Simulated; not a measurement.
Results of a calculation; reference values are marked as such.
Charge is removed step by step from the 6p down level of Rf8+, starting from [Hg] 5f10 6p(up 3, down 3). Code: a radial shooting solver on a logarithmic mesh with Libxc functionals. Model: scalar-relativistic Kohn-Sham, PBEsol, spin-polarised, spherical densities, point nucleus; open shells are filled with parallel spins first (spin-orbit coupling, left out, can overturn this in heavy ions).

removed (e)	E - E(0) (eV)	eigenvalue (eV)	E minus straight line (eV)
0	0.000	-140.24	0.000
0.125	17.641	-142.29	-0.899
0.25	35.538	-144.34	-1.541
0.375	53.691	-146.39	-1.928
0.5	72.101	-148.45	-2.057
0.625	90.768	-150.51	-1.930
0.75	109.69	-152.58	-1.544
0.875	128.88	-154.64	-0.901
1	148.32	-156.71	0.000

Removing the whole electron costs 148.32 eV by Delta-SCF, against 140.24 eV from minus the eigenvalue at the starting occupation. Slater's transition state (half an electron removed) gives 148.45 eV. Integrating minus the eigenvalue over the occupation (Janak's theorem) gives 148.46 eV. In this scalar-relativistic scheme the density is built from large components alone, so the theorem holds only approximately. The mean slope of the eigenvalue, de/dn, is 16.5 eV per electron.

Run times: 9 timed runs behind this took 0.47 s of wall time each, on one thread (processor not recorded).
